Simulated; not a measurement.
The same ligand exchange along the group C, Si, Ge.

Program: an electronic-structure code. Geometries: PBE0-D4/def2-TZVP. ΔE: electronic, gas phase. CCSD(T)/CBS adds triple-zeta CCSD(T) − MP2 to the extrapolated MP2 energy (def2 sets, frozen cores). This one scheme is used for every species. def2 core potentials past Kr. For Ge, Te outer-core shells are correlated without core-valence functions, which leaves a few kJ/mol of doubt a bond. Scalar relativity is left out up to krypton. Each species was taken in one conformer, which may not be the lowest.

(1) Order these by ΔE at CCSD(T)/CBS, lowest first. (Estimate.)
A. `O[SiH2][SiH2]O` + H₂Te → `O[SiH2][TeH]` + silanol
B. `OCCO` + H₂Te → `OC[TeH]` + CH₃OH
C. `[OH][GeH2][GeH2][OH]` + H₂Te → `[OH][GeH2][TeH]` + `[OH][GeH3]`

Largest T1 diagnostic: 0.012, for `[OH][GeH2][GeH2][OH]`.

Results:

(1) A (-79.7 kJ/mol), C (-51.6 kJ/mol), B (+17.3 kJ/mol).

Wall-clock times of runs on species here: PBE0-D4/def2-TZVP vibrational analysis (9 runs), 1.5 s to 3 min each. They ran on 2 to 4 threads of various AMD EPYC, Arm Neoverse and Intel Xeon processors (where recorded). Some shared hosts; development build.
